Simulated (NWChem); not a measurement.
System: C$_{2}$H$_{5}$Cu; SMILES of its parts C=C.[CuH]

Input file for NWChem:

```
start job
memory heap 200 mb stack 900 mb global 1100 mb
geometry units angstroms noautosym nocenter noautoz
  Cu    -0.224557     0.627177     0.000000
  H     -0.389060     2.150217     0.000000
  C     -0.687572    -1.419164     0.000000
  C      0.666184    -1.272606     0.000000
  H     -1.247457    -1.558588     0.930863
  H     -1.247457    -1.558588    -0.930863
  H      1.242715    -1.288856    -0.930928
  H      1.242715    -1.288856     0.930928
end
basis spherical
  * library pcsseg-1
end
dft
  xc pbe0
  iterations 150
end
property
  shielding 4 1 2 3 5
end
task dft property
```

The geometry was optimised at PBE0/def2-SVP.

GIAO values for the isolated, static molecule; σ is the absolute isotropic shielding, δ = σ(reference) − σ with the isolated reference molecule computed at the same levels (13C: tetramethylsilane, 1H: tetramethylsilane).

Atoms are numbered as in the input.

**Question.** What results follow from this input? (PBE0/pcSseg-1, GIAO.) Quantities: σ Cu1 (ppm); δ H2 (ppm); δ C3 (ppm); δ H5 (ppm).

**Answer.** 
```yaml
"σ Cu1 (ppm)": 1064.4
"δ H2 (ppm)": 3.57
"δ C3 (ppm)": 113.7
"δ H5 (ppm)": 5.38
```
